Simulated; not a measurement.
Reactions of CH$_{5}$AlBCl (`[AlH2][BH]CCl`).

Gas-phase electronic energies from the program, PBE0-D4/def2-TZVP geometries. CBS: MP2 limit from def2 TZ/QZ plus the TZ coupled-cluster correction, frozen cores. This one scheme is used for every species. DFT in def2-TZVPP. For Ga, Ge, Se outer-core shells are correlated without core-valence functions, which leaves a few kJ/mol of doubt a bond. Scalar relativity is left out up to krypton. Each species was taken in one conformer, which may not be the lowest. Close contacts that the SMILES don't draw, and that count in the energies: Cl···B 2.18 Å in `[AlH2][BH]CCl`; Al···F 2.07 Å in `CC(F)[BH][AlH2]`.

```csv
reaction,CCSD/CBS(def2) (kJ/mol),r2SCAN-D4 (kJ/mol),HF/CBS(def2) (kJ/mol),CCSD(T)/CBS(def2) (kJ/mol)
`[AlH2][BH]CCl` + `C=COC` → `C=C([BH][AlH2])OC` + `CCl`,-6,-5,-16,-6
`[AlH2][BH]CCl` + `C[Se][GeH2][OH]` → `C[Se][BH][AlH2]` + `[OH][GeH2][CH2]Cl`,-27,-19,-23,-26
`[AlH2][BH]CCl` + `N=CO` → `N=C[O][AlH2]` + `BCCl`,-151,-138,-184,-144
`[AlH2][BH]CCl` + `[GaH2][SeH]` → `Cl[CH2][GaH][SeH]` + `[BH2][AlH2]`,17,33,6,21
`[AlH2][BH]CCl` + CH₃OH → `OC[BH][AlH2]` + `CCl`,4,10,-14,10
`[AlH2][BH]CCl` + `C1=C[SiH2]1` → `ClCC1=C[SiH2]1` + `[BH2][AlH2]`,29,40,7,35
`[AlH2][BH]CCl` + `C[NH][AlH2]` → `C[N]([AlH2])[AlH2]` + `BCCl`,-112,-103,-132,-108
`[AlH2][BH]CCl` + `CCF` → `CC(F)[BH][AlH2]` + `CCl`,-15,-17,-20,-13
`[AlH2][BH]CCl` + `[SiH3][SeH]` → `[AlH2][Se][SiH3]` + `BCCl`,-163,-154,-186,-158
`[AlH2][BH]CCl` + H₂ → `C[BH][AlH2]` + HCl,-88,-74,-116,-78
```

Largest T1 diagnostic: 0.015, for `N=C[O][AlH2]`.

Wall times of runs on species here (2 to 14 atoms): PBE0-D4/def2-TZVPP single point (26 runs), 0.05 to 5.5 s each; r2SCAN-D4/def2-TZVPP single point (26 runs), 0.2 to 8 s each; CCSD(T)/def2-TZVPP single point (26 runs), 0.1 s to 21 min each; PBE0-D4/def2-TZVP vibrational analysis (22 runs), 0.15 s to 3.5 min each. They ran on 2 to 4 threads of various AMD EPYC, Arm Neoverse and Intel Xeon processors (where recorded). Some hosts were shared with other jobs. The program was a development build.
